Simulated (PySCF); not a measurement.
C$_{5}$H$_{5}$Ga (SMILES [Ga+].c1cc[cH-]c1), singlet, geometry from GFN2-xTB (such geometries of metal compounds can be far from the true shape); DF-HF/def2-SVP (PySCF).

Input for PySCF:
```python
from pyscf import gto, scf

mol = gto.Mole()
mol.atom = '''
    Ga    0.820468    0.078348   -0.843935
    C    -0.226645   -1.091313    1.117970
    C    -1.236943   -0.969814    0.147044
    C    -1.527804    0.397400   -0.008801
    C    -0.697268    1.120886    0.865807
    C     0.106893    0.200811    1.562190
    H     0.140499   -2.016411    1.534578
    H    -1.776663   -1.785852   -0.307871
    H    -2.328606    0.808601   -0.603606
    H    -0.752564    2.181502    1.056068
    H     0.773428    0.435549    2.377539
'''
mol.basis = 'def2-svp'
mol.charge = 0
mol.spin = 0
mol.verbose = 4
mol.build()

mf = scf.RHF(mol)
mf = mf.density_fit(auxbasis='def2-universal-jkfit')
mf.kernel()
```

Write the output that PySCF gives for this input, abridged.


```
PySCF version 2.14.0

[INPUT] verbose = 4
[INPUT] num. atoms = 11
[INPUT] num. electrons = 66
[INPUT] charge = 0
[INPUT] spin (= nelec alpha-beta = 2S) = 0
[INPUT] symmetry False subgroup None
[INPUT] Mole.unit = angstrom
[INPUT] Symbol           X                Y                Z      unit          X                Y                Z       unit  Magmom
[INPUT]  1 Ga     0.820468000000   0.078348000000  -0.843935000000 AA    1.550459813970   0.148056262407  -1.594806016935 Bohr   0.0
[INPUT]  2 C     -0.226645000000  -1.091313000000   1.117970000000 AA   -0.428296977502  -2.062282686177   2.112657115480 Bohr   0.0
[INPUT]  3 C     -1.236943000000  -0.969814000000   0.147044000000 AA   -2.337483501698  -1.832682851769   0.277872888261 Bohr   0.0
[INPUT]  4 C     -1.527804000000   0.397400000000  -0.008801000000 AA   -2.887131132015   0.750977161902  -0.016631479622 Bohr   0.0
[INPUT]  5 C     -0.697268000000   1.120886000000   0.865807000000 AA   -1.317645555423   2.118167556859   1.636138106731 Bohr   0.0
[INPUT]  6 C      0.106893000000   0.200811000000   1.562190000000 AA    0.201998494633   0.379477792800   2.952111254534 Bohr   0.0
[INPUT]  7 H      0.140499000000  -2.016411000000   1.534578000000 AA    0.265504630775  -3.810464544560   2.899932136783 Bohr   0.0
[INPUT]  8 H     -1.776663000000  -1.785852000000  -0.307871000000 AA   -3.357406485648  -3.374771179007  -0.581791871696 Bohr   0.0
[INPUT]  9 H     -2.328606000000   0.808601000000  -0.603606000000 AA   -4.400427592019   1.528034434049  -1.140650027144 Bohr   0.0
[INPUT] 10 H     -0.752564000000   2.181502000000   1.056068000000 AA   -1.422139851207   4.122441320191   1.995679288917 Bohr   0.0
[INPUT] 11 H      0.773428000000   0.435549000000   2.377539000000 AA    1.461567097070   0.823068323828   4.492897560472 Bohr   0.0

nuclear repulsion = 370.954264247255
number of shells = 57
number of NR pGTOs = 229
number of NR cGTOs = 127
basis = def2-svp
ecp = {}

******** <class 'pyscf.df.df_jk.DFRHF'> ********
method = DFRHF
initial guess = minao
damping factor = 0
level_shift factor = 0
DIIS = <class 'pyscf.scf.diis.CDIIS'>
diis_start_cycle = 1
diis_space = 8
diis_damp = 0
SCF conv_tol = 1e-09
SCF conv_tol_grad = None
SCF max_cycles = 50
direct_scf = False
Set gradient conv threshold to 3.16228e-05
Initial guess from minao.
******** <class 'pyscf.df.df.DF'> ********
auxbasis = def2-universal-jkfit
init E= -2116.19486874619
  HOMO = -0.225817237383723  LUMO = 0.0596704554110138  gap/eV = 7.76852
cycle= 1 E= -2115.04403601977  delta_E= 1.15  |g|= 0.38  |ddm|=  3.5
  HOMO = -0.322176859071748  LUMO = 0.074490139225991  gap/eV = 10.79386
cycle= 2 E= -2115.09879507466  delta_E= -0.0548  |g|= 0.116  |ddm|= 0.706
  HOMO = -0.322567619599543  LUMO = 0.0927724212232598  gap/eV = 11.30198
cycle= 3 E= -2115.10331136772  delta_E= -0.00452  |g|= 0.0613  |ddm|= 0.287
  HOMO = -0.321554034494556  LUMO = 0.090552961208633  gap/eV = 11.21400
cycle= 4 E= -2115.10395677547  delta_E= -0.000645  |g|= 0.00728  |ddm|= 0.0741
  HOMO = -0.32244540847476  LUMO = 0.0899745806042759  gap/eV = 11.22252
cycle= 5 E= -2115.10398476253  delta_E= -2.8e-05  |g|= 0.00255  |ddm|= 0.025
  HOMO = -0.322394053252729  LUMO = 0.0903000606525041  gap/eV = 11.22998
cycle= 6 E= -2115.10398880659  delta_E= -4.04e-06  |g|= 0.00055  |ddm|= 0.00977
  HOMO = -0.322417633922057  LUMO = 0.0903085594503025  gap/eV = 11.23085
cycle= 7 E= -2115.10398910926  delta_E= -3.03e-07  |g|= 0.000112  |ddm|= 0.00324
  HOMO = -0.322446555207575  LUMO = 0.0903183286834234  gap/eV = 11.23190
cycle= 8 E= -2115.10398911906  delta_E= -9.8e-09  |g|= 3.22e-05  |ddm|= 0.000679
  HOMO = -0.322438371516849  LUMO = 0.0903180776620209  gap/eV = 11.23168
cycle= 9 E= -2115.10398911938  delta_E= -3.28e-10  |g|= 8.3e-06  |ddm|= 4.85e-05
  HOMO = -0.322440340032981  LUMO = 0.0903171293887704  gap/eV = 11.23170
Extra cycle  E= -2115.10398911942  delta_E= -3.87e-11  |g|= 3.97e-06  |ddm|= 1.79e-05
converged SCF energy = -2115.10398911942
```
